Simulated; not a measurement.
Consider the formal exchange of groups at a C–B bond: `C=CCB(Cl)Cl` + GeH₄ → `C=C[CH2][GeH3]` + `ClBCl`.

Isolated molecules relaxed with PBE0-D4/def2-TZVP; ΔE leaves out vibrations. CCSD(T)/CBS adds triple-zeta CCSD(T) − MP2 to the extrapolated MP2 energy (def2 sets, frozen cores). This one scheme is used for every species. DFT in def2-TZVPP. B3LYP here is the variant with VWN-RPA as its local correlation; programs differ in this. For Ge outer-core shells are correlated without core-valence functions, which leaves a few kJ/mol of doubt a bond. Scalar relativity is left out up to krypton. Each species was taken in one conformer, which may not be the lowest.

`C=CCB(Cl)Cl`:

```xyz
11

C    -0.032    0.974    1.546
C     0.529    0.113    0.708
C     0.388    0.162   -0.787
B    -0.569   -1.003   -1.205
Cl   -2.240   -0.703   -1.612
Cl   -0.001   -2.659   -1.210
H     0.091    0.875    2.618
H    -0.627    1.809    1.191
H     1.111   -0.716    1.103
H     1.367    0.019   -1.256
H    -0.016    1.128   -1.098
```

GeH₄:

Cartesian coordinates in Å:
```
Ge 0.000 0.000 0.000
H -0.543 0.722 1.240
H 1.329 -0.683 0.348
H 0.227 1.017 -1.125
H -1.013 -1.056 -0.462
```

`C=C[CH2][GeH3]`:

```xyz
12

C     0.213    2.056    0.052
C    -0.055    0.907    0.661
C    -0.808   -0.225    0.066
Ge    0.397   -1.715   -0.399
H    -0.139    2.261   -0.954
H     0.793    2.832    0.539
H     0.323    0.750    1.670
H    -1.332    0.078   -0.844
H    -1.549   -0.622    0.766
H     1.219   -2.121    0.837
H     1.356   -1.270   -1.515
H    -0.417   -2.932   -0.879
```

`ClBCl`:

```xyz
4

Cl   -0.064    0.148   -1.665
B    -0.115   -0.025    0.060
Cl    1.329    0.124    1.008
H    -1.150   -0.247    0.597
```

```json
{"level": "PBE-D4", "ΔE (kJ/mol)": "23.9"}
{"level": "B3LYP-D4", "ΔE (kJ/mol)": "22.8"}
{"level": "BHLYP", "ΔE (kJ/mol)": "20.5"}
{"level": "SCS-MP2/def2-TZVPP", "ΔE (kJ/mol)": "18.3"}
```

Task: What does CCSD(T)/CBS give? (Best estimate.)

Result: the program gave: +19.3 kJ/mol. The listed levels differ from it by 4.6, 3.5, 1.2, -1.0 kJ/mol.

Largest T1 diagnostic among the species: 0.012.

From BLYP to BHLYP (50 % exact exchange), in def2-TZVPP and without D4, ΔE moves by +3.8 kJ/mol. At CCSD(T), def2-SVP lies +13.0 kJ/mol from the extrapolated value and def2-TZVPP +0.8 kJ/mol.

CCSD(T)/CBS has its own doubt, a few kJ/mol and more with outer-core shells, so smaller differences from it don't rank the levels.

Wall-clock times of runs on species here (4 to 12 atoms): PBE-D4/def2-TZVPP single point (4 runs), 0.8 to 2.9 s each; PBE0-D4/def2-TZVPP single point (4 runs), 0.7 to 3.7 s each; B3LYP-D4/def2-TZVPP single point (4 runs), 0.95 to 6 s each; PBE0-D4/def2-TZVP relaxation (4 runs), 2.5 to 47 s each; CCSD(T)/def2-TZVPP single point (4 runs), 2.8 s to 3.9 min each; PBE0-D4/def2-TZVP vibrational analysis (4 runs), 13 s to 3.2 min each. They ran on 2 to 4 threads of various AMD EPYC, Arm Neoverse and Intel Xeon processors (where recorded). Some hosts were shared, and the program was a development build.
